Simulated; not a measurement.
`B[Si](C)(O)F` + NH₃ → `B[Si](C)(N)F` + H₂O  (ligand exchange at the Si–O bond)

Program: an electronic-structure code. Geometries: PBE0-D4/def2-TZVP. ΔE: electronic, gas phase. CCSD(T)/CBS is the MP2 limit (def2-TZVPP, def2-QZVPP) plus CCSD(T) − MP2 in def2-TZVPP, frozen cores. This one scheme is used for every species. Functionals use def2-TZVPP. B3LYP here is the variant with VWN-RPA as its local correlation; programs differ in this. One conformer a species, not always the lowest.

```tsv
level	ΔE (kJ/mol)
B3LYP-D4	39.6
ωB97M-V	39.5
B2PLYP	42.6
B3LYP	42.8
HF/def2-TZVPP	50.0
SCS-MP2/def2-TZVPP	42.4
MP2/def2-QZVPP	38.4
HF/CBS(def2)	50.0
```

**Question.** What does CCSD(T)/CBS give? (An estimate is asked.)

**Answer.** The calculation gave: +38.3 kJ/mol. The listed levels differ from it by 1.3, 1.2, 4.3, 4.5, 11.7, 4.1, 0.1, 11.7 kJ/mol.

Largest T1 diagnostic among the species: 0.011.

The D4 term adds −3.2 kJ/mol with B3LYP and −1.8 kJ/mol with PBE0; it sums over pairs of atoms, weighted by their polarisabilities, and B3LYP, whose exchange is more repulsive, gets the larger term. In def2-TZVPP, CCSD(T) changes the Hartree–Fock value by −9.2 kJ/mol (the triples alone add −1.2 kJ/mol) and MP2 changes it by −10.1 kJ/mol.

CCSD(T)/CBS has its own doubt, a few kJ/mol and more with outer-core shells, so smaller differences from it don't rank the levels.

Wall times of runs on species here (3 to 12 atoms): B97M-V/def2-TZVPP single point (3 runs), 0.55 to 9 s each; CCSD(T)/def2-TZVPP single point (4 runs), 0.3 s to 3.2 min each. They ran on 2 to 4 threads of AMD EPYC 7R13 or Arm Neoverse V1 (where recorded). Some hosts were shared, so the times are rough. The program was a development build.
